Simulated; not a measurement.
Q: Hs IV, 105 electrons, occupied as [Rn] 5f14 6d4 7s1. Method: Dirac Kohn-Sham, BLYP, spin-unpolarised, spherical densities, finite nucleus; open shells are shared between the two j in proportion to 2j + 1; Fermi nuclear charge, rms radius 5.97 fm (estimated from 0.836 A^(1/3) + 0.57 fm); computed with a radial shooting solver on a logarithmic mesh with Libxc functionals. Some entries of the table are withheld. Estimate them.

| orbital | occ. | eigenvalue (hartree) | r(max) (bohr) |
|---|---|---|---|
| 1s1/2 | 2 | -6376.640 | 0.005810 |
| 2s1/2 | 2 | -1273.622 | 0.03715 |
| 2p1/2 | 2 | -1238.806 | 0.02481 |
| 2p3/2 | 4 | -914.1691 | 0.03611 |
| 3s1/2 | 2 | -338.2929 | 0.1064 |
| 3p1/2 | 2 | -321.4500 | (1) |
| 3p3/2 | 4 | -243.6285 | (2) |
| 3d3/2 | 4 | (3) | 0.09030 |
| 3d5/2 | 6 | (4) | 0.09579 |
| 4s1/2 | 2 | -95.18617 | 0.2355 |
| 4p1/2 | 2 | -87.05445 | 0.2299 |
| 4p3/2 | 4 | -65.21864 | 0.2706 |
| 4d3/2 | 4 | -52.50296 | 0.2566 |
| 4d5/2 | 6 | -48.84189 | 0.2674 |
| 4f5/2 | 6 | -32.11326 | (5) |
| 4f7/2 | 8 | -31.05332 | (6) |
| 5s1/2 | 2 | -24.43989 | 0.4721 |
| 5p1/2 | 2 | (7) | 0.4778 |
| 5p3/2 | 4 | (8) | 0.5557 |
| 5d3/2 | 4 | -9.65315 | 0.5784 |
| 5d5/2 | 6 | -8.77908 | 0.6013 |
| 6s1/2 | 2 | -4.97254 | 0.9556 |
| 6p1/2 | 2 | -3.77476 | (9) |
| 5f5/2 | 6 | -2.80694 | 0.6643 |
| 5f7/2 | 8 | -2.64138 | 0.6780 |
| 6p3/2 | 4 | -2.63571 | (10) |
| 6d3/2 | 1.6 | -1.29975 | 1.491 |
| 7s1/2 | 1 | -1.22561 | 2.178 |
| 6d5/2 | 2.4 | -1.20812 | 1.573 |

A: 
(1) 3p1/2 r(max) (bohr): 0.09709
(2) 3p3/2 r(max) (bohr): 0.1191
(3) 3d3/2 eigenvalue (hartree): -217.1759
(4) 3d5/2 eigenvalue (hartree): -203.2711
(5) 4f5/2 r(max) (bohr): 0.2198
(6) 4f7/2 r(max) (bohr): 0.2244
(7) 5p1/2 eigenvalue (hartree): -20.89022
(8) 5p3/2 eigenvalue (hartree): -14.83316
(9) 6p1/2 r(max) (bohr): 1.012
(10) 6p3/2 r(max) (bohr): 1.212

Timing: the run behind this needed 0.23 s (wall time) on one thread (processor not recorded).
